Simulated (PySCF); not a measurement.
Computed properties of Al2(mu-Me)2(F)4 (C₂H₆Al₂F₄), SMILES [CH3][Al]([F])[F].[CH3][Al]([F])[F] (of the two monomers; the molecule is their bridged dimer), neutral, multiplicity 1

Al2(mu-Me)2(F)4 (C2H6Al2F4), SMILES [CH3][Al]([F])[F].[F][Al]([CH3])[F] (of the two monomers; the molecule is their bridged dimer), neutral, multiplicity 1. The structure is a stationary point at r2SCAN-D4/def2-SVP. The isomer is the one that the SMILES or the coordinates give; other isomers of the formula were not compared. One conformer was computed; it need not be the lowest. All values are computed for the isolated molecule unless a solvent is named; none is compared with measurement here.

**Structure.** The optimised structure has C2v symmetry. All 36 harmonic modes at r2SCAN-D4/def2-SVP (PySCF) are real, so it is a minimum.

**Vibrations.** The strongest infrared lines (harmonic, unscaled, degenerate partners summed) lie at 593 cm⁻¹ (270 km/mol, C 44 %, Al 42 %, H 12 %), 955 cm⁻¹ (258 km/mol, Al 53 %, F 41 %), 765 cm⁻¹ (245 km/mol, F 69 %, Al 30 %). The softest mode is at 50 cm⁻¹ and the zero-point energy is 52.7 kcal/mol.

**Electronic structure.** M06-2X/def2-TZVP (PySCF) places the frontier levels at -10.77 and 0.42 eV, a gap of 11.19 eV, and gives a dipole moment of 0.10 D.

**Excitations.** TDA-PBE0/def2-SVPD (PySCF) has S1 at 7.99 eV (155 nm, f = 0.098, bright); the most intense of the 6 singlets computed lies at 9.48 eV (f = 0.16). T1 (TDA) is at 7.71 eV, 0.28 eV under S1. No vertical singlet excitation falls in the visible range (under 3.1 eV).

**NMR.** GIAO shifts at PBE0/pcSseg-1 (PySCF) (non-relativistic, atoms alike by connectivity averaged): ¹³C at -7.7 ppm against TMS; ¹H at 1.0 ppm against TMS; ¹⁹F at -192.3 ppm against CFCl3.
